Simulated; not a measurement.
Species: Pu LXXXVII. Configuration: [He] 2s2 2p4.

Method: scalar-relativistic Kohn-Sham, LDA (Slater exchange, VWN5 correlation), spin-polarised, spherical densities, finite nucleus; open shells are filled with parallel spins first (spin-orbit coupling, left out, can overturn this in heavy ions); Fermi nuclear charge, rms radius 5.8948 fm; computed with a radial shooting solver on a logarithmic mesh with Libxc functionals.

Energy parts (hartree):
total: -16962.9267
kinetic: 21706.6609
electron-nucleus: -39279.7913
Hartree: 753.5143
exchange-correlation: -143.3105

Orbitals (lengths in bohr, moments of r in powers of bohr; r(max) is where P^2 peaks):
[
 {"orbital": "1s up", "occ.": "1", "eigenvalue (hartree)": "-4859.939", "r(max)": "0.007819", "<r>": "0.01321"},
 {"orbital": "1s down", "occ.": "1", "eigenvalue (hartree)": "-4858.144", "r(max)": "0.007817", "<r>": "0.01321"},
 {"orbital": "2s up", "occ.": "1", "eigenvalue (hartree)": "-1187.270", "r(max)": "0.04619", "<r>": "0.05440"},
 {"orbital": "2s down", "occ.": "1", "eigenvalue (hartree)": "-1184.590", "r(max)": "0.04621", "<r>": "0.05444"},
 {"orbital": "2p up", "occ.": "3", "eigenvalue (hartree)": "-1042.483", "r(max)": "0.03941", "<r>": "0.05054"},
 {"orbital": "2p down", "occ.": "1", "eigenvalue (hartree)": "-1039.469", "r(max)": "0.03945", "<r>": "0.05061"}
]

The highest occupied level is 2p down at -28285 eV. Summed over all electrons, <r^2> = 0.02002 bohr^2, which gives a Langevin (diamagnetic) susceptibility term of -0.0159 x 10^-6 cm^3/mol.

Time and hardware: the run behind this took 0.08 s of wall time on one thread (processor not recorded).
